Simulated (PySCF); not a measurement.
## Diatomics of At with group 12

r²SCAN with double-zeta basis sets in PySCF, for the lowest determinant that a PBE0 search found; no spin–orbit coupling. De refers to high-spin ground-configuration atoms. A positive dipole means M(−)At(+).

| M | basis | state (unpaired electrons) | Re (Å) | ωe (cm⁻¹) | De (eV) | μ (D) |
| --- | --- | --- | --- | --- | --- | --- |
| Zn | def2-SVP | doublet (σ ↑) | 2.593 | 196 | 1.57 | -2.68 |
| Hg | def2-SVP | doublet (σ ↑) | 2.939 | 90.1 | 0.52 | -1.95 |

Question: The row for M = Cd is missing. Estimate Re, ωe and De as the mean of the rows for Zn and Hg, and compare with the calculation.

Answer: The means are 2.766 Å, 143 cm⁻¹ and 1.04 eV. r²SCAN in def2-SVP gives CdAt as a doublet (σ ↑) with Re = 2.793 Å, ωe = 147 cm⁻¹, De = 1.19 eV, so the estimate is off by -2.7 pm, -3 % and -0.15 eV.

Spin–orbit coupling is left out, which matters for elements this heavy, above all for dissociation energies. States were picked by a PBE0 search and need not be the measured ground states.
